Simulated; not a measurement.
Isolated molecules relaxed with PBE0-D4/def2-TZVP; ΔE leaves out vibrations. CCSD(T)/CBS adds triple-zeta CCSD(T) − MP2 to the extrapolated MP2 energy (def2 sets, frozen cores). DFT in def2-TZVPP. B3LYP here is the variant with VWN-RPA as its local correlation; programs differ in this. HSE06 is defined as in plane-wave codes. def2 core potentials past Kr. For Ge, In outer-core shells are correlated without core-valence functions, which leaves a few kJ/mol of doubt a bond. Scalar relativity is left out up to krypton. Each species was taken in one conformer, which may not be the lowest.

Consider the redistribution: `[CH3][In]([CH3])[F]` + `[SiH3]N[CH2][GeH3]` → `[CH3][In]([F])[GeH3]` + `CCN[SiH3]`.

| level | ΔE (kJ/mol) | difference from CCSD(T)/CBS |
| --- | --- | --- |
| PBE0-D4 | -63.6 | -8.5 |
| B3LYP-D4 | -61.2 | -6.1 |
| BLYP | -62.1 | -7.0 |
| r2SCAN | -61.4 | -6.3 |
| PBE0 | -65.1 | -10.0 |
| r2SCAN0 | -64.2 | -9.1 |
| HSE06 | -65.0 | -9.9 |
| MP2/def2-SVP | -67.6 | -12.5 |
| CCSD/def2-SVP | -74.9 | -19.8 |
| SCS-MP2/def2-TZVPP | -50.8 | 4.3 |
| CCSD/def2-TZVPP | -54.8 | 0.3 |
| CCSD(T)/def2-TZVPP | -52.3 | 2.8 |
| MP2/def2-QZVPP | -50.0 | 5.1 |
| HF/CBS(def2) | -69.3 | -14.2 |
| MP2/CBS(def2) | -51.1 | 4.0 |
| CCSD/CBS(def2) | -57.5 | -2.4 |
| CCSD(T)/CBS | -55.1 | 0 |

Largest T1 diagnostic among the species: 0.014.

Leaving LDA and LC-ωPBE aside and taking each functional with its dispersion term where it has one, the values, not all of them listed here, spread over 6.7 kJ/mol, from BHLYP-D4 to ωB97M-V. From BLYP to BHLYP (50 % exact exchange), in def2-TZVPP and without D4, ΔE moves by −4.5 kJ/mol.

CCSD(T)/CBS has its own doubt, a few kJ/mol and more with outer-core shells, so smaller differences from it don't rank the levels.

Wall-clock times of runs on species here (10 to 13 atoms): LC-wPBE/def2-TZVPP single point (3 runs), 1.9 to 9.6 s each; PBE0-D4/def2-TZVPP single point (4 runs), 2.2 to 10 s each; B97M-V/def2-TZVPP single point (4 runs), 6.5 to 21 s each; wB97M-V/def2-TZVPP single point (4 runs), 8.5 to 24 s each; PBE0-D4/def2-TZVP relaxation (4 runs), 22 s to 1.7 min each; CCSD(T)/def2-TZVPP single point (4 runs), 2.2 to 5.3 min each. They ran on 4 threads of various AMD EPYC and Arm Neoverse processors (where recorded). Some hosts were shared, so the times are rough. The program was a development build.
